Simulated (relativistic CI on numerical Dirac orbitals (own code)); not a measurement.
**What each ingredient does to the levels of Lv XLIII**

Base calculation: Dirac-Coulomb-Breit CI, orbitals from a KLI potential per configuration, model QED, unscaled Slater integrals.

Configuration list (outside the closed core [Kr] 4d10 4f14): 5s²5p⁶5d⁶, 5s²5p⁶5d⁵5f, 5s²5p⁵5d⁷, 5s²5p⁴5d⁸, 5s²5p⁶5d⁵5g, 5s²5p⁶5d⁵6s, 5s5p⁶5d⁷, 5s²5p⁶5d⁴5f6s, 5s²5p⁶5d⁵6p, 5s²5p⁶5d⁴6s², 5p⁶5d⁸, 5s²5p⁶5d⁵6d, 5s²5p⁶5d⁵7s, 5s5p⁶5d⁵6s², 5s5p⁶5d⁶6s, 5p⁶5d⁷6s. Levels of other configurations are missing.

Variants: (1) P86 correlation estimate; (2) only the first 3 configurations; (3) one mean potential for all configurations. Shifts of the energy above 5s²5p⁶5d⁶ ³F4, in cm⁻¹, for the lowest level and the first level of each name with at least 55 % of one term (blank where a level changes its place among those of its configuration and J or its character, or is not in the variant):

| Level | Base | Δ(1) | Δ(2) | Δ(3) |
| --- | --- | --- | --- | --- |
| 5s²5p⁶5d⁶ ³F4 | 0 | 0 | 0 | 0 |
| 5s²5p⁶5d⁶ ³P0 | 74186 | +3 | +6407 | 0 |
| 5s²5p⁶5d⁶ ³G5 | 396798 | -1 | -2175 | -45 |
| 5s²5p⁶5d⁶ ³H6 | 400295 | -2 | -3492 | -47 |
| 5s²5p⁶5d⁶ ³P1 | 454583 | +2 | +4487 | -43 |
| 5s²5p⁶5d⁶ ³F3 | 461042 | +2 | +3824 | -45 |
| 5s²5p⁶5d⁶ ⁵D2 | 750472 | -1 | -1984 | -81 |
| 5s²5p⁶5d⁶ ⁵D0 | 756222 | 0 | -930 | -82 |
| 5s²5p⁶5d⁶ ³H5 | 785630 | -2 | -3075 | -88 |
| 5s²5p⁶5d⁶ ¹I6 | 798568 | -2 | -3934 | -91 |
| 5s²5p⁶5d⁶ ¹S0 | 955998 | +5 | +10391 | -85 |
| 5s²5p⁵5d⁷ ⁵G°6 | 1821782 | +864 | -8792 | -2406 |
| 5s²5p⁵5d⁷ ³P°0 | 1846541 | +863 | -8758 | -2415 |

At this charge energies of transitions that change n are usually good to better than 1 %, and those within a shell (Δn = 0) to a few per cent.

Ionisation energy from the two ground configurations alone: base 1604.2 eV; P86 correlation estimate 1606.32 eV.

LS names give the leading component of a level, which can be under half, so a name can repeat, a term be missing and a line seem to break the LS rules.

Cost: 4 timed runs behind this took 0.7 to 5.4 s of wall time each, on one thread (processor not recorded).
